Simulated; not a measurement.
`O=CC[SiH](O)Cl` and `O[SiH](Cl)CCl` differ in one atom or group.

PBE0-D4/def2-TZVP geometries, multiplicity 1. Each molecule was computed in one conformer, which needn't be the lowest.

```csv
property,`O=CC[SiH](O)Cl`
HOMO energy (ωB97M-V/def2-TZVPP) / eV,-9.99
size of the dipole moment (B3LYP/def2-TZVPP) / D,2.97
HOMO energy (PBE/def2-TZVPP) / eV,-5.96
HOMO–LUMO gap (ωB97M-V/def2-TZVPP) / eV,11.28
LUMO energy (B3LYP/def2-TZVPP) / eV,-1.20
LUMO energy (ωB97M-V/def2-TZVPP) / eV,1.30
```

Problem. Give the same properties after the change, and the shifts. (An estimate is asked.)

Solution. The calculation gave: 
| property | `O[SiH](Cl)CCl` | shift |
| --- | --- | --- |
| HOMO energy (ωB97M-V/def2-TZVPP) / eV | -10.63 | -0.64 |
| size of the dipole moment (B3LYP/def2-TZVPP) / D | 1.58 | -1.39 |
| HOMO energy (PBE/def2-TZVPP) / eV | -7.02 | -1.06 |
| HOMO–LUMO gap (ωB97M-V/def2-TZVPP) / eV | 12.39 | 1.11 |
| LUMO energy (B3LYP/def2-TZVPP) / eV | -0.42 | 0.78 |
| LUMO energy (ωB97M-V/def2-TZVPP) / eV | 1.76 | 0.46 |

With PBE0 the HOMO falls by 0.81 eV and the LUMO rises by 0.77 eV, so the gap widens by about 1.58 eV. PBE moves the HOMO by -1.06 eV and ωB97M-V by -0.64 eV. Dipoles are sizes alone; their direction can turn.

B3LYP here is the variant with VWN-RPA as its local correlation; programs differ in this.

Positive LUMOs are unbound, so they and the gaps depend on the basis.

Wall times of runs on species here (9 to 11 atoms): PBE0-D4/def2-TZVPP single point (2 runs), 5.5 to 6 s each; wB97M-V/def2-TZVPP single point (2 runs), 17 to 19 s each; PBE0-D4/def2-TZVP relaxation (2 runs), 55 s to 3.8 min each. They ran on 4 threads of Arm Neoverse N1 or Arm Neoverse V1. The hosts were shared, so the times are rough. The program was a development build.
